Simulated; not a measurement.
Program: an electronic-structure code. Geometries: PBE0-D4/def2-TZVP. ΔE: electronic, gas phase. CBS: MP2 limit from def2 TZ/QZ plus the TZ coupled-cluster correction, frozen cores. This one scheme is used for every species, atoms too. Functionals use def2-TZVPP. B3LYP here is the variant with VWN-RPA as its local correlation; programs differ in this. HSE06 is defined as in plane-wave codes. No spin–orbit coupling; open shells (•) take unrestricted orbitals. Elements past krypton have def2 core potentials. Bonds to Sb are less sure, by a few kJ/mol each and by 10 to 20 or more in all where they break to atoms, as the def2 sets lack core-valence functions. Each species was taken in one conformer, which may not be the lowest.

`C[O][SbH][F]` → H• + `C[O][Sb][F]`•  (homolysis of the H–Sb bond)

`C[O][SbH][F]`:

Cartesian coordinates in Å:
```
C 1.034 -0.268 -0.119
O -0.137 -1.045 -0.267
Sb -1.892 -0.248 -0.100
F -1.629 0.548 1.628
H 1.146 0.096 0.907
H 1.889 -0.904 -0.361
H 1.035 0.595 -0.797
H -1.447 1.227 -0.891
```

`C[O][Sb][F]`•:

Z-matrix (Å, degrees):
```
C
O 1 1.414
H 1 1.096 2 111.5
H 1 1.094 2 111.8 3 121.9
H 1 1.092 2 107.6 3 -118.8
Sb 2 1.938 1 122.6 3 -67.9
F 6 1.923 2 96.2 1 -43.1
```

```tsv
level	ΔE (kJ/mol)	difference from CCSD(T)/CBS
LDA (SPW92)	314.7	18.6
PBE-D4	275.8	-20.3
revPBE-D4	273.4	-22.7
r2SCAN-D4	280.2	-15.9
B97M-V	294.3	-1.8
B3LYP-D4	285.6	-10.5
r2SCANh-D4	279.9	-16.2
r2SCAN0-D4	279.3	-16.8
HSE06-D4	277.2	-18.9
BHLYP-D4	283.8	-12.3
CAM-B3LYP-D4	285.9	-10.2
ωB97X-V	289.6	-6.5
ωB97M-V	285.9	-10.2
PBE-QIDH	280.0	-16.1
PBE	273.9	-22.2
revPBE	267.5	-28.6
BLYP	275.8	-20.3
r2SCAN	279.7	-16.4
PBE0	275.9	-20.2
B3LYP	282.7	-13.4
r2SCANh	279.4	-16.7
HSE06	275.7	-20.4
BHLYP	281.7	-14.4
CAM-B3LYP	284.4	-11.7
LC-ωPBE	274.2	-21.9
HF/def2-SVP	203.3	-92.8
MP2/def2-SVP	262.8	-33.3
CCSD/def2-SVP	274.3	-21.8
CCSD(T)/def2-SVP	274.9	-21.2
HF/def2-TZVPP	205.2	-90.9
MP2/def2-TZVPP	278.2	-17.9
SCS-MP2/def2-TZVPP	288.8	-7.3
CCSD/def2-TZVPP	288.4	-7.7
CCSD(T)/def2-TZVPP	290.2	-5.9
HF/def2-QZVPP	204.9	-91.2
MP2/def2-QZVPP	281.5	-14.6
SCS-MP2/def2-QZVPP	293.2	-2.9
HF/CBS(def2)	204.9	-91.2
MP2/CBS(def2)	284.2	-11.9
CCSD/CBS(def2)	294.4	-1.7
CCSD(T)/CBS	296.1	0
```

Largest T1 diagnostic among the species: 0.017.

At CCSD(T), def2-SVP lies −21.2 kJ/mol from the extrapolated value and def2-TZVPP −5.9 kJ/mol: correlation converges slowly with the basis, and small sets miss more of it in the bonded molecule than in its fragments. In def2-TZVPP, CCSD(T) changes the Hartree–Fock value by +85.0 kJ/mol (the triples alone add +1.8 kJ/mol) and MP2 changes it by +73.0 kJ/mol; breaking electron pairs costs correlation energy, which Hartree–Fock lacks.

CCSD(T)/CBS has its own doubt, a few kJ/mol and more with outer-core shells, so smaller differences from it don't rank the levels.

Wall times of runs on species here (7 to 8 atoms): revPBE-D4/def2-TZVPP single point (2 runs), 1.6 to 2 s each; BHLYP-D4/def2-TZVPP single point (2 runs), 2.5 to 2.7 s each; r2SCANh-D4/def2-TZVPP single point (2 runs), 3.6 to 4.1 s each; wB97X-V/def2-TZVPP single point (2 runs), 5.5 to 7 s each; MP2/def2-QZVPP single point (2 runs), 14 to 18 s each; CCSD(T)/def2-TZVPP single point (2 runs), 2 to 2.6 min each. They ran on 2 to 4 threads (processor not recorded). The program was a development build.
